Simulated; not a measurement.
Consider the formal exchange of groups at the Si–O bond: `O[SiH2]OC(O)F` + `BO[SiH3]` → `O[SiH2]BO[SiH3]` + `OC(O)F`.

Calculated with an electronic-structure code (gas phase, PBE0-D4/def2-TZVP geometries, no zero-point term in ΔE). CCSD(T)/CBS is the MP2 limit (def2-TZVPP, def2-QZVPP) plus CCSD(T) − MP2 in def2-TZVPP, frozen cores. Functionals use def2-TZVPP. B3LYP here is the variant with VWN-RPA as its local correlation; programs differ in this. One conformer a species, not always the lowest.

`O[SiH2]OC(O)F`:

```xyz
11

O    -0.296    0.998   -1.920
Si    0.590    1.176   -0.557
O    -0.104    0.408    0.746
C    -0.639   -0.847    0.712
O    -0.552   -1.463    1.912
F     0.058   -1.581   -0.255
H    -0.221    0.163   -2.384
H     0.568    2.604   -0.194
H     1.966    0.659   -0.745
H    -1.685   -0.853    0.396
H     0.314   -1.263    2.289
```

`BO[SiH3]`:

```xyz
8

B     0.979    1.131   -0.454
O     0.730   -0.073    0.095
Si   -0.678   -0.904    0.372
H     0.069    1.811   -0.851
H     2.120    1.490   -0.530
H    -1.841   -0.109   -0.097
H    -0.779   -1.157    1.828
H    -0.602   -2.189   -0.362
```

`O[SiH2]BO[SiH3]`:

Z-matrix (Å, degrees):
```
Si
B 1 2.034
O 1 1.658 2 113.1
H 1 1.487 2 111.8 3 118.5
H 1 1.498 2 108.4 3 -123.4
O 2 1.350 1 118.6 3 -167.6
H 2 1.212 1 123.0 3 13.4
H 3 0.957 1 117.2 2 -48.6
Si 6 1.661 2 132.5 1 -179.2
H 9 1.485 6 109.8 2 0.3
H 9 1.481 6 107.9 2 -120.3
H 9 1.482 6 107.8 2 120.8
```

`OC(O)F`:

```xyz
7

O    -0.275   -0.950    0.674
C     0.057   -0.115   -0.374
O     0.296    1.173    0.019
F    -1.015   -0.170   -1.208
H     0.465   -0.960    1.289
H     0.940   -0.448   -0.929
H    -0.467    1.469    0.530
```

| level | ΔE (kJ/mol) | difference from CCSD(T)/CBS |
| --- | --- | --- |
| B3LYP-D4 | 146.1 | -0.5 |
| PBE | 123.7 | -22.9 |
| r2SCAN | 144.5 | -2.1 |
| PBE0 | 130.6 | -16.0 |
| MP2/def2-TZVPP | 154.6 | 8.0 |
| CCSD/def2-TZVPP | 147.3 | 0.7 |
| MP2/def2-QZVPP | 155.5 | 8.9 |
| HF/CBS(def2) | 163.8 | 17.2 |
| MP2/CBS(def2) | 155.2 | 8.6 |
| CCSD/CBS(def2) | 147.8 | 1.2 |
| CCSD(T)/CBS | 146.6 | 0 |

Largest T1 diagnostic among the species: 0.013.

In def2-TZVPP, CCSD(T) changes the Hartree–Fock value by −16.0 kJ/mol (the triples alone add −1.3 kJ/mol) and MP2 changes it by −7.4 kJ/mol. From PBE to PBE0 (25 % exact exchange), in def2-TZVPP and without D4, ΔE moves by +7.0 kJ/mol.

CCSD(T)/CBS has its own doubt, a few kJ/mol and more with outer-core shells, so smaller differences from it don't rank the levels.

Wall-clock times of runs on species here (7 to 12 atoms): PBE0-D4/def2-TZVPP single point (4 runs), 1 to 3.7 s each; B3LYP-D4/def2-TZVPP single point (4 runs), 1.2 to 6 s each; MP2/def2-QZVPP single point (4 runs), 4.2 to 30 s each; PBE0-D4/def2-TZVP relaxation (4 runs), 10 to 65 s each; PBE0-D4/def2-TZVP vibrational analysis (2 runs), 25 to 60 s each; CCSD(T)/def2-TZVPP single point (4 runs), 11 s to 5.9 min each. They ran on 2 to 4 threads of Arm Neoverse V1 or Arm Neoverse V2. The hosts were shared with other jobs. The program was a development build.
